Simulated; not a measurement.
The rutherfordium ion Rf2+, 102 electrons, occupied as [Rn] 5f14 6d2 (not the ground configuration). All-electron calculation, scalar-relativistic Kohn-Sham, SCAN, spin-unpolarised, spherical densities, finite nucleus; meta-GGA in the generalised Kohn-Sham scheme; Fermi nuclear charge, rms radius 5.95 fm (estimated from 0.836 A^(1/3) + 0.57 fm). Program: a radial shooting solver on a logarithmic mesh with Libxc functionals.

Unscreened Slater integrals over Kohn-Sham orbitals (cm^-1).

F0(6d,6d): 86800
F2(6d,6d): 45744
F4(6d,6d): 30232
F0(6d,5f): 109380
F2(6d,5f): 31326
F4(6d,5f): 15593
G1(6d,5f): 14329
G3(6d,5f): 11281
G5(6d,5f): 8646.8
F0(6d,6p): 102440
F2(6d,6p): 47820
G1(6d,6p): 51987
G3(6d,6p): 32457
F0(6d,6s): 107210
G2(6d,6s): 23276
F0(5f,5f): 212670
F2(5f,5f): 105830
F4(5f,5f): 69407
F6(5f,5f): 51107
F0(5f,6p): 156610
F2(5f,6p): 65124
G2(5f,6p): 38243
G4(5f,6p): 28744
F0(5f,6s): 185970
G3(5f,6s): 54079
F0(6p,6p): 135060
F2(6p,6p): 74016
F0(6p,6s): 149260
G1(6p,6s): 89576
F0(6s,6s): 171700

Derived for the open shells (J is the average intra-shell exchange parameter used in DFT+U). 6d: Racah B = F2/49 - 5 F4/441 = 590.8 cm^-1, C = 35 F4/441 = 2399 cm^-1, C/B = 4.06, F4/F2 = 0.661, J = (F2 + F4)/14 = 5427 cm^-1.

Timing: the calculation behind this needed 0.21 s on one thread (processor not recorded).
